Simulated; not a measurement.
Reaction (formal exchange of groups at the Si–S bond): `CS[Si]O[SiH3]` + `CCC` → `CC[Si]O[SiH3]` + `CSC`

Calculated with an electronic-structure code (gas phase, PBE0-D4/def2-TZVP geometries, no zero-point term in ΔE). CCSD(T)/CBS is the MP2 limit (def2-TZVPP, def2-QZVPP) plus CCSD(T) − MP2 in def2-TZVPP, frozen cores. DFT in def2-TZVPP. HSE06 is defined as in plane-wave codes. One conformer a species, not always the lowest.

`CS[Si]O[SiH3]`:

Z-matrix (Å, degrees):
```
C
S 1 1.812
H 1 1.089 2 108.7
H 1 1.088 2 110.3 3 -120.5
H 1 1.089 2 108.6 3 119.0
Si 2 2.139 1 108.5 3 119.6
O 6 1.654 2 101.9 1 -0.0
Si 7 1.647 6 140.1 2 -179.8
H 8 1.483 7 108.6 6 119.5
H 8 1.483 7 108.6 6 -121.2
H 8 1.486 7 110.4 6 -0.9
```

`CCC`:

Cartesian coordinates in Å:
```
C -0.658 -0.801 0.760
C 0.048 -0.345 -0.506
C 0.622 1.056 -0.385
H -1.487 -0.133 1.010
H 0.028 -0.805 1.612
H -1.064 -1.810 0.654
H 0.850 -1.049 -0.751
H -0.652 -0.381 -1.348
H 1.125 1.368 -1.303
H 1.351 1.113 0.429
H -0.164 1.786 -0.172
```

`CC[Si]O[SiH3]`:

Z-matrix (Å, degrees):
```
C
C 1 1.531
H 1 1.093 2 111.7
H 1 1.094 2 111.9 3 -120.0
H 1 1.095 2 111.8 3 119.9
Si 2 1.908 1 112.2 3 -177.2
H 2 1.099 1 110.2 3 61.1
H 2 1.096 1 110.1 3 -56.3
O 6 1.651 2 101.1 1 -67.0
Si 9 1.643 6 150.4 2 -4.8
H 10 1.483 9 108.6 6 -141.9
H 10 1.488 9 111.0 6 -21.9
H 10 1.485 9 109.2 6 98.4
```

`CSC`:

Z-matrix (Å, degrees):
```
C
S 1 1.795
H 1 1.090 2 107.2
H 1 1.092 2 111.2 3 118.7
H 1 1.092 2 111.2 3 -118.7
C 2 1.795 1 99.4 3 -180.0
H 6 1.092 2 111.2 1 61.3
H 6 1.090 2 107.2 1 -180.0
H 6 1.092 2 111.2 1 -61.3
```

Problem. Is it downhill or uphill in electronic energy at CCSD(T)/CBS, and by how much? (An estimate is asked.)

Solution. The program gave: Uphill: ΔE = +1.31 eV.

Problem. What do these levels give: r2SCAN-D4, HSE06-D4, ωB97M-V, PBE, CCSD/def2-SVP, CCSD(T)/def2-TZVPP? (An estimate is asked.)

Solution. Computed: r2SCAN-D4 1.39, HSE06-D4 1.35, ωB97M-V 1.29, PBE 1.38, CCSD/def2-SVP 1.42, CCSD(T)/def2-TZVPP 1.32 eV.

Largest T1 diagnostic among the species: 0.014.

Leaving LDA and LC-ωPBE aside and taking each functional with its dispersion term where it has one, the values, not all of them listed here, spread over 0.11 eV, from ωB97X-V to r2SCAN-D4. The D4 term adds −0.03 eV with B3LYP and −0.02 eV with PBE0; it sums over pairs of atoms, weighted by their polarisabilities, and B3LYP, whose exchange is more repulsive, gets the larger term. At CCSD(T), def2-SVP lies +0.14 eV from the extrapolated value and def2-TZVPP +0.01 eV.

B3LYP here is the variant with VWN-RPA as its local correlation; programs differ in this.

Wall-clock times of runs on species here (9 to 13 atoms): PBE0-D4/def2-TZVPP single point (4 runs), 2 to 2.9 s each on 2 to 4 threads; HSE06-D4/def2-TZVPP single point, 2.6 s on 4 threads; B97M-V/def2-TZVPP single point (4 runs), 5.5 to 9 s each on 2 to 4 threads; wB97M-V/def2-TZVPP single point (4 runs), 6.5 to 11 s each on 2 to 4 threads; MP2/def2-QZVPP single point (4 runs), 12 to 23 s each on 2 to 4 threads; PBE0-D4/def2-TZVP vibrational analysis (4 runs), 67 s to 2.3 min each on 2 to 4 threads. The processor was Intel Xeon Platinum 8488C (where recorded). Some hosts were shared, and the program was a development build.
